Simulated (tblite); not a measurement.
Parent: `[CH2:1]=[CH:2][O:3][SiH2:4][CH2:5][CH:6]=[O:7]` with C1–C2–O3–Si4 7°, C2–O3–Si4–C5 -57°, O3–Si4–C5–C6 101°, Si4–C5–C6–O7 -89°, C4H8O2Si.

Computed geometry: GFN2-xTB, gas phase. One conformer each, not checked by frequencies here.

```tsv
coordinate of the parent	value
C1=C2	1.319 Å
C2–O3	1.353 Å
O3–Si4	1.615 Å
Si4–C5	1.935 Å
C5–C6	1.474 Å
C6=O7	1.205 Å
C1–C2–O3	126.4°
C2–O3–Si4	138.0°
O3–Si4–C5	112.9°
Si4–C5–C6	109.3°
C5–C6–O7	125.8°
```

Task: How does the shared frame change in `[CH2:1]=[CH:2][O:3][SiH2:4][CH2:5][C:6](=[O:7])[N:8]([CH3:9])[CH3:10]` with C1–C2–O3–Si4 0°, C2–O3–Si4–C5 180°, O3–Si4–C5–C6 178°, Si4–C5–C6–O7 5°, C5–C6–N8–C9 2°, C6H13NO2Si? Atoms pair as C1 = C1, C2 = C2, O3 = O3, Si4 = Si4, C5 = C5, C6 = C6, O7 = O7 (parent first).

Result: 
```
   parent   relative  value in the relative  change
    C1=C2      C1=C2                1.321 Å  +0.002
    C2–O3      C2–O3                1.339 Å  -0.014
   O3–Si4     O3–Si4                1.644 Å  +0.029
   Si4–C5     Si4–C5                1.900 Å  -0.035
    C5–C6      C5–C6                1.490 Å  +0.016
    C6=O7      C6=O7                1.226 Å  +0.021
 C1–C2–O3   C1–C2–O3                 126.5°    +0.1
C2–O3–Si4  C2–O3–Si4                 130.4°    -7.6
O3–Si4–C5  O3–Si4–C5                  99.5°   -13.4
Si4–C5–C6  Si4–C5–C6                 101.9°    -7.4
 C5–C6–O7   C5–C6–O7                 118.8°    -7.0
```

Of the parent's bonds, Si4–C5 changes most (-0.035 Å). Bonds of the relative outside the shared frame: C6–N8 1.348, N8–C9 1.443, N8–C10 1.446 Å. Point group C1 → C1.

Task: How does the shared frame change in `[CH2:1]=[CH:2][O:3][SiH2:4][CH2:5][C:6](=[O:7])[NH:8][SiH3:9]` with C1–C2–O3–Si4 1°, C2–O3–Si4–C5 -179°, O3–Si4–C5–C6 180°, Si4–C5–C6–O7 1°, C5–C6–N8–Si9 180°, C4H11NO2Si2? Atoms pair as C1 = C1, C2 = C2, O3 = O3, Si4 = Si4, C5 = C5, C6 = C6, O7 = O7 (parent first).

Result: 
```tsv
parent	relative	value in the relative	change
C1=C2	C1=C2	1.320 Å	+0.001
C2–O3	C2–O3	1.341 Å	-0.012
O3–Si4	O3–Si4	1.640 Å	+0.025
Si4–C5	Si4–C5	1.899 Å	-0.036
C5–C6	C5–C6	1.483 Å	+0.009
C6=O7	C6=O7	1.228 Å	+0.023
C1–C2–O3	C1–C2–O3	126.4°	0.0
C2–O3–Si4	C2–O3–Si4	130.5°	-7.5
O3–Si4–C5	O3–Si4–C5	100.2°	-12.7
Si4–C5–C6	Si4–C5–C6	102.4°	-6.9
C5–C6–O7	C5–C6–O7	120.4°	-5.4
```

Of the parent's bonds, Si4–C5 changes most (-0.036 Å). Bonds of the relative outside the shared frame: C6–N8 1.337, N8–Si9 1.762 Å.

Run times: 3 timed runs behind this (GFN2-xTB geometry optimisation; inputs of 15 to 23 atoms) took 0.47 to 4 s of wall time each, on one thread of AMD EPYC 9R45 or Arm Neoverse N1. The hosts were shared with other jobs.
